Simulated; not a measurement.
H5GeSi, charge +1, singlet, geometry from GFN2-xTB (a state made from the parent by changing its charge); PBE0/aug-cc-pVDZ run with an electronic-structure code.

The input:
Input:
```yaml
crystal:
  periodic: [false, false, false]
  atoms:
    - {symbol: Si, position_ang: [1.62063548, -0.15901810, 0.00427908]}
    - {symbol: Ge, position_ang: [-0.75107188, 0.07330748, -0.00228940]}
    - {symbol: H, position_ang: [2.58556864, 0.94487267, -0.03013895]}
    - {symbol: H, position_ang: [2.36787530, -1.42079745, 0.05008119]}
    - {symbol: H, position_ang: [-1.25551104, -0.39040573, 1.32359348]}
    - {symbol: H, position_ang: [-1.06069868, 1.51834497, -0.22252707]}
    - {symbol: H, position_ang: [-1.29183100, -0.77160039, -1.10765491]}
basis:
  gaussian:
    orbitals: aug-cc-pVDZ
    nuclear_model: gaussian
hamiltonian:
  xc: pbe0
total_charge: 1
```

Question: What does the program print? Leave out banner, timings and long lists.

Answer: 
```
Functional definition: PBE0
1163 factors; their error is unknown
mean field evaluation 1: about -64455.2517 eV, gradient 1.4e1 eV
mean field evaluation 2: about -64455.7815 eV, gradient 9.1e0 eV
mean field evaluation 4: about -64456.0605 eV, gradient 1.2e-1 eV
mean field evaluation 8: about -64456.3289 eV, gradient 1.5e-1 eV
mean field -64456.32894988 eV, -2368.7263988391 hartree, gradient 3.3e-5 eV, S^2 0.000000; 0 other end points of the search recorded, 0 dependent functions left out
reference -64456.32897600 eV, -2368.7263997991 hartree; 25, 25 occupied and 83, 83 virtual orbitals, 1163 factors
Total energy: -64456.32897600 eV, -2368.7263997991 hartree
```
